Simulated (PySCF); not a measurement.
Isomers of C7H15PSi, mass 158.068 u with the commonest isotopes. Method used: PBE0/pcSseg-1 in PySCF (dipole) on a GFN2-xTB geometry, gas phase. One conformer each, none proved a minimum here; rigid rotors.

Question: Order these by rotational constant C, largest first.
A. `[CH:1]#[C:2][P:3]([CH2:4][SiH3:5])[C:6]([CH3:7])([CH3:8])[CH3:9]` with C2–P3–C4–Si5 -79°
B. `[CH3:1][C:2]#[C:3][Si:4]([PH2:5])([CH2:6][CH3:7])[CH2:8][CH3:9]` with C3–Si4–P5–H 47° and -45°, C3–Si4–C6–C7 -65°, C3–Si4–C8–C9 67°
C. `[CH2:1]=[CH:2][C@@H:3]1[CH2:4][CH2:5][C@@H:6]([SiH2:7][PH2:8])[CH2:9]1` with C1–C2–C3–C4 -10°, C5–C6–Si7–P8 -48°, C6–Si7–P8–H -74° and -167°, C2–C3–C4–C5 -165°, C3–C4–C5–C6 29°, C4–C5–C6–Si7 -127°, C5–C6–C9–C3 -21°

Answer: A (639.1 MHz), B (623.1 MHz), C (460.3 MHz).

Question: Order these by out-of-plane moment Σ m c² = (Ia + Ib − Ic)/2, smallest first.
A. `[CH:1]#[C:2][P:3]([CH2:4][SiH3:5])[C:6]([CH3:7])([CH3:8])[CH3:9]` with C2–P3–C4–Si5 -79°
B. `[CH3:1][C:2]#[C:3][Si:4]([PH2:5])([CH2:6][CH3:7])[CH2:8][CH3:9]` with C3–Si4–P5–H 47° and -45°, C3–Si4–C6–C7 -65°, C3–Si4–C8–C9 67°
C. `[CH2:1]=[CH:2][C@@H:3]1[CH2:4][CH2:5][C@@H:6]([SiH2:7][PH2:8])[CH2:9]1` with C1–C2–C3–C4 -10°, C5–C6–Si7–P8 -48°, C6–Si7–P8–H -74° and -167°, C2–C3–C4–C5 -165°, C3–C4–C5–C6 29°, C4–C5–C6–Si7 -127°, C5–C6–C9–C3 -21°

Answer: C (37.69 u·Å²), A (76.41 u·Å²), B (164.11 u·Å²).

Question: Order these by radius of gyration √(Σ m r²/M), smallest first.
A. `[CH:1]#[C:2][P:3]([CH2:4][SiH3:5])[C:6]([CH3:7])([CH3:8])[CH3:9]` with C2–P3–C4–Si5 -79°
B. `[CH3:1][C:2]#[C:3][Si:4]([PH2:5])([CH2:6][CH3:7])[CH2:8][CH3:9]` with C3–Si4–P5–H 47° and -45°, C3–Si4–C6–C7 -65°, C3–Si4–C8–C9 67°
C. `[CH2:1]=[CH:2][C@@H:3]1[CH2:4][CH2:5][C@@H:6]([SiH2:7][PH2:8])[CH2:9]1` with C1–C2–C3–C4 -10°, C5–C6–Si7–P8 -48°, C6–Si7–P8–H -74° and -167°, C2–C3–C4–C5 -165°, C3–C4–C5–C6 29°, C4–C5–C6–Si7 -127°, C5–C6–C9–C3 -21°

Answer: A (2.342 Å), B (2.484 Å), C (2.680 Å).

```tsv
SMILES	point group	Ia (u·Å²)	Ib (u·Å²)	Ic (u·Å²)	κ	μa (D)	μb (D)	μc (D)
C=C[C@@H]1CC[C@@H]([SiH2]P)C1	C1	156.31	1016.98	1097.92	-0.97	0.31	0.64	0.73
CC#C[Si](P)(CC)CC	–	492.81	646.53	811.12	-0.21	2.12	0.03	0.47
C#CP(C[SiH3])C(C)(C)C	C1	305.36	638.20	790.74	-0.70	0.91	0.26	1.31
```

Time and hardware: 3 timed runs behind this (PBE0/pcSseg-1 NMR shielding; inputs of 24 atoms) took 2 to 2.8 min of wall time each, on one thread of various AMD EPYC and Intel Xeon processors. The hosts were shared with other jobs.
